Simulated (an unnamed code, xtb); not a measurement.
**ClFSi3: which of two structures lies lower**

Structure X: a singlet given by its coordinates. Structure Y: a singlet given by its coordinates. Both are isolated molecules in the gas phase, relaxed with BLYP-D3(BJ)/def2-SVP.

X (Å):

```yaml
atoms:
  - { symbol: Cl, position_ang: [0.6961, 1.8966, 0.8531] }
  - { symbol: F, position_ang: [-0.9208, -2.4775, -0.5122] }
  - { symbol: Si, position_ang: [1.5523, 1.2386, -1.2397] }
  - { symbol: Si, position_ang: [-0.3803, -1.3002, 0.5299] }
  - { symbol: Si, position_ang: [-0.6412, 0.6827, -0.8366] }
```

Close contacts (Å): Cl1–Si3 2.35, Cl1–Si5 2.47, F2–Si4 1.66, Si3–Si5 2.30, Si4–Si5 2.42.

Y (Å):

```yaml
atoms:
  - { symbol: Cl, position_ang: [-0.0766, -0.5811, -0.8868] }
  - { symbol: F, position_ang: [-0.3595, 1.3716, 1.2882] }
  - { symbol: Si, position_ang: [-1.3952, 0.5391, 0.3281] }
  - { symbol: Si, position_ang: [-3.6042, 0.5508, 0.4513] }
  - { symbol: Si, position_ang: [-2.9524, -1.5862, 0.0250] }
```

Close contacts (Å): Cl1–Si3 2.11, F2–Si3 1.64, Si3–Si4 2.21, Si3–Si5 2.65, Si4–Si5 2.27.

Question: Which of the two would you expect CCSD(T)/def2-SVP + ΔMP2/def2-TZVPP electronic energies to favour?

Answer: Structure Y; the calculation gives E(Y) − E(X) = −21.1 kcal/mol.

Level by level:

```tsv
level	geometry	E(Y) − E(X) (kcal/mol)	departure from the last row (kcal/mol)	job, with rough time for the two
BLYP-D3(BJ)/def2-SVP	BLYP-D3(BJ)/def2-SVP	−11.5	+9.6	optimisation, 2.1 min
HF/def2-SVP	BLYP-D3(BJ)/def2-SVP	−14.1	+7.0	part of the CCSD(T) run
MP2/def2-SVP	BLYP-D3(BJ)/def2-SVP	−28.7	−7.5	part of the CCSD(T) run
CCSD(T)/def2-SVP	BLYP-D3(BJ)/def2-SVP	−20.7	+0.4	single point
CCSD(T)/def2-SVP + ΔMP2/def2-TZVPP	BLYP-D3(BJ)/def2-SVP	−21.1		single point, 76 s
```

The levels shown agree on the order. The largest departure from CCSD(T)/def2-SVP + ΔMP2/def2-TZVPP is that of BLYP-D3(BJ)/def2-SVP, 9.6 kcal/mol. Levels run at GFN2-xTB geometries aren't shown. The last row adds to CCSD(T) the change of the MP2 difference between the two basis sets, here −0.4 kcal/mol.

With harmonic frequencies from BLYP-D3(BJ)/def2-SVP (ideal gas, rigid rotor, one conformer each, 298.15 K, 1 atm): on the last row, ΔE + ΔZPE = −20.5, ΔH = −20.8, ΔG = −20.2 kcal/mol.

The T1 diagnostic of structures X and Y is large, so the coupled-cluster value is less sure. The correlated steps freeze 21 core orbitals. Run with the unnamed code; the last row on 1 thread of AMD EPYC (Zen 3) on a shared host.

Time and hardware: 14 timed runs behind this (inputs of 5 atoms) took 0.77 to 95 s of wall time each (median 15 s), on one thread of AMD EPYC (Zen 3). The machines were shared with other jobs. The unnamed code was a development build.
